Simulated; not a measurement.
All-electron atom: Bh in [Rn] 5f14 6d5 7s2. Method: Dirac Kohn-Sham, BLYP, spin-unpolarised, spherical densities, finite nucleus; open shells are shared between the two j in proportion to 2j + 1; Fermi nuclear charge, rms radius 5.97 fm (estimated from 0.836 A^(1/3) + 0.57 fm); computed with a radial shooting solver on a logarithmic mesh with Libxc functionals.

Unscreened Slater integrals over Kohn-Sham orbitals (cm^-1). Large and small components are both included. Empty in this configuration: 7p1/2.

F0(6d5/2,6d5/2): 86491
F2(6d5/2,6d5/2): 43953
F4(6d5/2,6d5/2): 28663
F0(6d5/2,6d3/2): 90563
F2(6d5/2,6d3/2): 46088
G2(6d5/2,6d3/2): 45848
G4(6d5/2,6d3/2): 30016
F0(6d5/2,7s1/2): 74858
G2(6d5/2,7s1/2): 30057
F0(6d5/2,5f7/2): 112250
F2(6d5/2,5f7/2): 29874
F4(6d5/2,5f7/2): 14372
G1(6d5/2,5f7/2): 11226
G3(6d5/2,5f7/2): 9418.1
G5(6d5/2,5f7/2): 7392.6
F0(6d5/2,7p1/2): 60427
G3(6d5/2,7p1/2): 14616
F0(6d3/2,6d3/2): 95239
F2(6d3/2,6d3/2): 49007
F0(6d3/2,7s1/2): 77208
G2(6d3/2,7s1/2): 27534
F0(6d3/2,5f7/2): 121690
F2(6d3/2,5f7/2): 35441
G3(6d3/2,5f7/2): 12216
G5(6d3/2,5f7/2): 9508.1
F0(6d3/2,7p1/2): 61632
G1(6d3/2,7p1/2): 18719
F0(7s1/2,7s1/2): 68378
F0(7s1/2,5f7/2): 87922
G3(7s1/2,5f7/2): 3625.0
F0(7s1/2,7p1/2): 57292
G1(7s1/2,7p1/2): 35272
F0(5f7/2,5f7/2): 235430
F2(5f7/2,5f7/2): 118670
F4(5f7/2,5f7/2): 78464
F6(5f7/2,5f7/2): 58033
F0(5f7/2,7p1/2): 66697
G4(5f7/2,7p1/2): 1711.7
F0(7p1/2,7p1/2): 50432

Cost: the run behind this took 0.32 s (wall time) on one thread (processor not recorded).
